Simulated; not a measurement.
One change: `FC(F)(F)Cc1ccccc1` becomes `FCc1ccccc1`.

PBE0-D4/def2-TZVP geometries, multiplicity 1. Each molecule was computed in one conformer, which needn't be the lowest.

| property | `FC(F)(F)Cc1ccccc1` |
| --- | --- |
| HOMO–LUMO gap (PBE0/def2-TZVPP) / eV | 6.91 |
| size of the dipole moment (ωB97M-V/def2-TZVPP) / D | 2.27 |
| HOMO–LUMO gap (B3LYP/def2-TZVPP) / eV | 6.50 |
| LUMO energy (PBE0/def2-TZVPP) / eV | -0.53 |
| HOMO energy (B3LYP/def2-TZVPP) / eV | -7.22 |
| HOMO energy (PBE/def2-TZVPP) / eV | -6.43 |

(1) What does the change do to each property? (An estimate is asked.)

## Answers

(1) Computed: 
```json
{"property": "HOMO–LUMO gap (PBE0/def2-TZVPP) / eV", "`FCc1ccccc1`": "6.80", "shift": "-0.11"}
{"property": "size of the dipole moment (ωB97M-V/def2-TZVPP) / D", "`FCc1ccccc1`": "1.56", "shift": "-0.71"}
{"property": "HOMO–LUMO gap (B3LYP/def2-TZVPP) / eV", "`FCc1ccccc1`": "6.39", "shift": "-0.11"}
{"property": "LUMO energy (PBE0/def2-TZVPP) / eV", "`FCc1ccccc1`": "-0.39", "shift": "0.14"}
{"property": "HOMO energy (B3LYP/def2-TZVPP) / eV", "`FCc1ccccc1`": "-6.98", "shift": "0.24"}
{"property": "HOMO energy (PBE/def2-TZVPP) / eV", "`FCc1ccccc1`": "-6.19", "shift": "0.24"}
```

With PBE0 the HOMO rises by 0.24 eV and the LUMO rises by 0.14 eV, so the gap narrows by about 0.10 eV. PBE moves the HOMO by 0.24 eV and ωB97M-V by 0.25 eV. Dipoles are sizes alone; their direction can turn.

B3LYP here is the variant with VWN-RPA as its local correlation; programs differ in this.

Positive LUMOs are unbound, so they and the gaps depend on the basis.

Wall times of runs on species here (15 to 18 atoms): PBE0-D4/def2-TZVPP single point (2 runs), 7 to 12 s each on 4 threads, plus one NVIDIA H100 GPU for one of the runs; PBE0-D4/def2-TZVP vibrational analysis, 10 min on 4 threads. They ran on AMD EPYC 7R13 or Arm Neoverse V1. The hosts and some GPUs were shared, so the times are rough. The program was a development build.
